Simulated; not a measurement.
Reaction (substitution at a C–C bond): `CC(N)=C=O` + `[OH][Ga]([OH])[OH]` → `C[O][Ga]([OH])[OH]` + `NC=C=O`

Program: an electronic-structure code. Geometries: PBE0-D4/def2-TZVP. ΔE: electronic, gas phase. CCSD(T)/CBS adds triple-zeta CCSD(T) − MP2 to the extrapolated MP2 energy (def2 sets, frozen cores). For Ga outer-core shells are correlated without core-valence functions, which leaves a few kJ/mol of doubt a bond. Scalar relativity is left out up to krypton. Each species was taken in one conformer, which may not be the lowest.

`CC(N)=C=O`:

```xyz
10

C    -0.277   -0.448   -1.202
C     0.113    0.113    0.128
N    -0.631   -0.253    1.294
C     1.127    0.941    0.269
O     2.016    1.673    0.430
H    -1.305   -0.169   -1.450
H    -0.223   -1.541   -1.187
H     0.376   -0.086   -1.999
H    -0.089   -0.753    1.983
H    -1.107    0.523    1.734
```

`[OH][Ga]([OH])[OH]`:

```xyz
7

O    -1.157    0.733    1.127
Ga    0.000   -0.001    0.000
O     1.339   -0.986    0.619
O    -0.182    0.253   -1.747
H    -0.967    0.534    2.047
H     1.904   -1.334   -0.074
H    -0.937    0.800   -1.973
```

`C[O][Ga]([OH])[OH]`:

Cartesian coordinates in Å:
```
C 0.171 1.790 0.152
O 0.794 0.595 -0.266
Ga 0.010 -0.983 -0.128
O -1.622 -1.082 0.560
O 0.848 -2.449 -0.672
H 0.785 2.274 0.919
H 0.085 2.475 -0.698
H -0.831 1.633 0.566
H -1.964 -1.979 0.593
H 1.723 -2.273 -1.026
```

`NC=C=O`:

Cartesian coordinates in Å:
```
N -1.031 0.235 0.452
C 0.111 -0.556 0.131
C 1.120 -0.062 -0.556
O 1.993 0.401 -1.163
H -0.819 1.025 1.045
H -1.545 0.547 -0.359
H 0.171 -1.590 0.450
```

| species | CCSD(T)/CBS(def2) energy (Eh) |
| --- | --- |
| `CC(N)=C=O` | -246.98837 |
| `[OH][Ga]([OH])[OH]` | -2151.36698 |
| `C[O][Ga]([OH])[OH]` | -2190.60370 |
| `NC=C=O` | -207.72389 |

(1) Work out ΔE.

Largest T1 diagnostic among the species: 0.015.

## Answers

(1) ΔE = (-2190.60370) + (-207.72389) − (-246.98837) − (-2151.36698) = 0.02776 Eh = +72.9 kJ/mol.

In def2-TZVPP, CCSD(T) changes the Hartree–Fock value by +11.8 kJ/mol (the triples alone add +1.4 kJ/mol) and MP2 changes it by +18.3 kJ/mol.

Wall times of runs on species here (7 to 10 atoms): PBE0-D4/def2-TZVPP single point (4 runs), 1.4 to 4.5 s each on 2 threads; CCSD(T)/def2-TZVPP single point (4 runs), 3.6 s to 3.3 min each on 2 threads, plus one NVIDIA H100 GPU for 2 of the runs; PBE0-D4/def2-TZVP relaxation (4 runs), 15 to 41 s each on 2 threads, plus one NVIDIA H100 GPU for one of the runs; PBE0-D4/def2-TZVP vibrational analysis (3 runs), 47 s to 3.2 min each on 2 threads. They ran on various AMD EPYC and Arm Neoverse processors. The hosts and some GPUs were shared, so the times are rough. The program was a development build.
